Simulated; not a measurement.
`BN[SiH2]C` + `O[Si]([SiH3])([SiH3])Cl` → `B[Si](O)([SiH3])Cl` + `C[SiH2]N[SiH3]`  (redistribution)

Program: an electronic-structure code. Geometries: PBE0-D4/def2-TZVP. ΔE: electronic, gas phase. CBS: MP2 limit from def2 TZ/QZ plus the TZ coupled-cluster correction, frozen cores. This one scheme is used for every species. One conformer a species, not always the lowest. Close contacts that the SMILES don't draw, and that count in the energies: Cl···B 2.33 Å in `B[Si](O)([SiH3])Cl`.

```
         level  ΔE (kJ/mol)
 HF/def2-TZVPP        132.7
CCSD/CBS(def2)        120.2
```

**Question.** What does CCSD(T)/CBS give? (An estimate is asked.)

**Answer.** Computed: +117.8 kJ/mol. The listed levels differ from it by 14.9, 2.4 kJ/mol.

Largest T1 diagnostic among the species: 0.013.

In def2-TZVPP, CCSD(T) changes the Hartree–Fock value by −14.8 kJ/mol (the triples alone add −2.4 kJ/mol) and MP2 changes it by −18.7 kJ/mol.

CCSD(T)/CBS has its own doubt, a few kJ/mol and more with outer-core shells, so smaller differences from it don't rank the levels.

Wall times of runs on species here: PBE0-D4/def2-TZVP vibrational analysis (3 runs), 1.8 to 3.8 min each. They ran on 2 to 4 threads of Intel Xeon Platinum 8488C (where recorded), plus one NVIDIA H100 GPU for one of the runs. Some shared hosts and GPUs; development build.
